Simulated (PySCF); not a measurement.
The numbers are results of PBE-D3(BJ)/def2-TZVP // PBE0-D3(BJ)/def2-TZVP in PySCF 2.14.0, not measurements. Isolated molecules, 0 K electronic values unless said otherwise. One relaxed conformer stands for a flexible species; it need not be the lowest. Excitations are Tamm–Dancoff values on a coarser integration grid. The basis has no diffuse functions, so Rydberg states are missing or too high.

Reference species (SMILES): `[SiH3][SiH](O)[SiH3]` (H–O–Si–Si torsion 57°) (neutral, multiplicity 1).

The HOMO is -6.50 eV. The T1 excitation (TDA) is 4.55 eV, the LUMO is -1.63 eV and the S1 oscillator strength is 0.017.

Changed species: `[SiH3][SiH2]O[SiH3]` (Si–O–Si–Si torsion 9°).

Task: What does the change do to the HOMO, T1 excitation (TDA), LUMO and S1 oscillator strength?

Result: the HOMO falls by 0.31 eV, to -6.81 eV; the T1 excitation (TDA) rises by 0.48 eV, to 5.03 eV; the LUMO increases by 0.16 eV, to -1.47 eV; the S1 oscillator strength stays essentially unchanged.
